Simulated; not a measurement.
Reactions of FH₃SiTe, SMILES `F[SiH2][TeH]`.

Program: an electronic-structure code. Geometries: PBE0-D4/def2-TZVP. ΔE: electronic, gas phase. CCSD(T)/CBS is the MP2 limit (def2-TZVPP, def2-QZVPP) plus CCSD(T) − MP2 in def2-TZVPP, frozen cores. This one scheme is used for every species. DFT in def2-TZVPP. Elements past krypton have def2 core potentials. For In, Sb, Te outer-core shells are correlated without core-valence functions, which leaves a few kJ/mol of doubt a bond. One conformer a species, not always the lowest.

| reaction | PBE0-D4 (eV) | MP2/CBS(def2) (eV) | CCSD/CBS(def2) (eV) | CCSD(T)/CBS(def2) (eV) |
| --- | --- | --- | --- | --- |
| `F[SiH2][TeH]` + NH₃ → `N[SiH2][TeH]` + H–F | 0.76 | 0.77 | 0.82 | 0.80 |
| `F[SiH2][TeH]` + `[CH3][In]([NH2])[OH]` → `[CH3][In]([NH2])[SiH2][TeH]` + `OF` | 5.32 | 6.01 | 5.79 | 5.69 |
| `F[SiH2][TeH]` + `FC1CO1` → `FC1([TeH])CO1` + `F[SiH3]` | 1.21 | 1.13 | 1.15 | 1.12 |
| `F[SiH2][TeH]` + `CC(O)F` → `CC(O)(F)[SiH2]F` + H₂Te | 0.97 | 1.03 | 0.95 | 0.94 |
| `F[SiH2][TeH]` + `N[SiH2][SbH2]` → `F[SiH2][SbH2]` + `N[SiH2][TeH]` | -0.04 | -0.03 | -0.04 | -0.04 |
| `F[SiH2][TeH]` + `[SiH3][SiH2]CCl` → `ClC[SiH2][TeH]` + `F[SiH2][SiH3]` | 0.04 | 0.01 | 0.02 | 0.02 |
| `F[SiH2][TeH]` + `CC1COC(=O)O1` → `C[SiH2][TeH]` + `O=C1OCC(F)O1` | 1.45 | 1.69 | 1.63 | 1.62 |
| `F[SiH2][TeH]` + `C[SiH2]F` → `F[SiH2]C[TeH]` + `F[SiH3]` | 1.09 | 0.99 | 0.99 | 0.97 |
| `F[SiH2][TeH]` + `O[SiH2]F` → `F[SiH2]O[SiH2]F` + H₂Te | -0.58 | -0.63 | -0.74 | -0.69 |
| `F[SiH2][TeH]` + `OCC(F)(F)F` → `OC[SiH2][TeH]` + `FC(F)(F)F` | 1.60 | 1.83 | 1.81 | 1.79 |

Largest T1 diagnostic: 0.015, for `[CH3][In]([NH2])[OH]`.

Wall-clock times of runs on species here (2 to 13 atoms): PBE0-D4/def2-TZVPP single point (28 runs), 0.15 to 10 s each on 2 to 4 threads, plus one NVIDIA H100 GPU for 2 of the runs; PBE0-D4/def2-TZVP vibrational analysis (23 runs), 1.2 s to 3.9 min each on 2 to 4 threads, plus one NVIDIA H100 GPU for 2 of the runs. They ran on various AMD EPYC, Arm Neoverse and Intel Xeon processors (where recorded). Some hosts and some GPUs were shared, so the times are rough. The program was a development build.
